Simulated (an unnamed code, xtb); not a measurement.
Bond length: GFN2-xTB against B3LYP (VWN5) for 12 species with Si–H bonds (Å; each level at its own relaxed geometries; xtb for GFN2-xTB; the unnamed code for the rest; where no basis is named, def2-TZVP; DFT functionals carry a dispersion term only where D3 is named).

```tsv
species	quantity	GFN2-xTB	PBE	B3LYP (VWN5)	GFN2-xTB − B3LYP (VWN5)
Cl2H2O2Si2, Cl[Si@H]1O[Si@H](Cl)O1 (C2h), singlet	mean Si–H bond	1.437	1.479	1.464	-0.027
CH9NSi2 (SMILES [SiH3]CN[SiH3]), singlet	mean Si–H bond	1.465	1.498	1.485	-0.020
C2H6Si (SMILES C=C[SiH3]), singlet	mean Si–H bond	1.465	1.497	1.484	-0.019
ClH5OSi2 (SMILES [SiH3]O[SiH2]Cl), singlet	mean Si–H bond	1.458	1.491	1.477	-0.019
C2H7NSi (SMILES [H]/N=C\[SiH2]C), singlet	mean Si–H bond	1.468	1.500	1.486	-0.018
CH6Si2, C1[SiH2][SiH2]1 (C2v), singlet	mean Si–H bond	1.461	1.491	1.478	-0.018
CH(SiH3)3, singlet	mean Si–H bond	1.466	1.497	1.484	-0.018
CH8OSi2 (SMILES CO[SiH2][SiH3]), singlet	mean Si–H bond	1.470	1.500	1.487	-0.017
CH7ClSi2 (SMILES C[SiH2][SiH2]Cl), singlet	mean Si–H bond	1.468	1.498	1.485	-0.017
C5H10Si, C[SiH]1CC=CC1 (Cs), singlet	mean Si–H bond	1.472	1.501	1.488	-0.016
C2H6Cl2Si (SMILES C[Si@H](Cl)CCl), singlet	mean Si–H bond	1.461	1.491	1.477	-0.016
CH4Cl2Si (SMILES C[SiH](Cl)Cl), singlet	mean Si–H bond	1.457	1.487	1.473	-0.016
```

Over these rows GFN2-xTB lies above B3LYP (VWN5) in 0 and below it in 12. Mean signed difference -0.018 Å (median -0.018), mean absolute 0.018 Å. Range: -0.027 (Cl2H2O2Si2, Cl[Si@H]1O[Si@H](Cl)O1 (C2h), singlet) to -0.016 (C5H10Si, C[SiH]1CC=CC1 (Cs), singlet); nearest: C5H10Si, C[SiH]1CC=CC1 (Cs), singlet; C2H6Cl2Si (SMILES C[Si@H](Cl)CCl), singlet; CH4Cl2Si (SMILES C[SiH](Cl)Cl), singlet.

B3LYP (VWN5) is itself an approximate functional, so these are differences between two approximations. How the rows were picked: each rests on the lowest structure that B3LYP (VWN5) found for a species, here main-group singlets alone whose bonds of this kind lie within 0.06 Å of each other, and only if it has the bonds drawn (isomer and cluster sets apart). 41 such values of this class stand on points that pass the checks (modes over 15 cm⁻¹, clear bonding, no singlet with degenerate open orbitals and, where defined, T1 under 0.022 for singlets or 0.03 for open shells and <S²> within 0.1 of the pure value); species with a large T1 in CCSD(T) are not taken. For 21 of them GFN2-xTB reaches like points (same bonds, angles within 12°, torsions within 30°, angle sums at three-coordinate atoms within 8°) that pass too; the other 20 are left out, so the spread may be understated. These 12, one a species, are a random draw from those not tabulated elsewhere. Differences are taken before rounding.
